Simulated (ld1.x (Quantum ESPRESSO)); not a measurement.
# V: PAW pseudisation with BLYP, scalar-relativistic reference atom.

V (Z = 23), PAW, made with ld1.x (Quantum ESPRESSO) 7.5 (BLYP, scalar-relativistic). Core [Ar], reference 3d2 4s0 4p0 (charge +3). Waves: 4s (bound, empty): rcut 1.65, rcutus 1.95 bohr; 4s channel at -0.9 Ry: rcut 1.65, rcutus 1.95 bohr; 4p (bound, empty): rcut 1.65, rcutus 2.10 bohr; 4p channel at 0.55 Ry: rcut 1.65, rcutus 2.10 bohr; 3d (bound): rcut 2.10, rcutus 2.25 bohr; 3d channel at -1 Ry: rcut 2.10, rcutus 2.25 bohr. Local part: all-electron potential smoothed inside 1.55 bohr (lloc = -1). Core correction: Bessel-smoothed model core, default radius (core density twice the valence density). Augmentation charge: BESSEL, radius 1.75 bohr.

All-electron outer shells of the reference configuration (BLYP, scalar-relativistic, ld1.x):

| shell | level (eV) | outermost node (bohr) | outermost maximum (bohr) |
| --- | --- | --- | --- |
| 3p | -77.15 | 0.35 | 0.84 |
| 3d | -36.94 | – | 0.85 |
| 4s | -28.15 | 1.13 | 2.29 |
| 4p | -22.24 | 1.22 | 2.59 |

What the tests gave:

```json
{
 "Ghost test": "ghost state, extra bound levels that the all-electron valence spectrum of the same l lacks: p at -51.8 eV (s not tested); a true bound ghost makes a file unfit for plane-wave use (spherical-Bessel basis up to 400 Ry, 20 bohr box)",
 "Configuration tests": "test run stopped at test 4 of 7 (negative rho), 2 before it not solved; not counted: 3d3 4s2 4p0 (solver errors, printed error -156 eV); 3d3 4s1 4p0 (solver errors, printed error -3.9 eV)",
 "Lowest eigenvalue of the overlap operator": "-0.09 (s channel); it is negative, so in a basis up to 400 Ry S is not positive definite and the file is unfit for use"
}
```

Note: ghost state, extra bound levels that the all-electron valence spectrum of the same l lacks: p at -51.8 eV (s not tested). A true bound ghost makes a file unfit for plane-wave use. Its overlap operator is not positive definite in a basis up to 400 Ry (lowest eigenvalue s -0.09), so the file is unfit for use: the generalised eigenproblem breaks down once the basis is large enough, and its test numbers describe a broken file.

Generation and tests took about 3.2 s on one core of a shared server CPU.
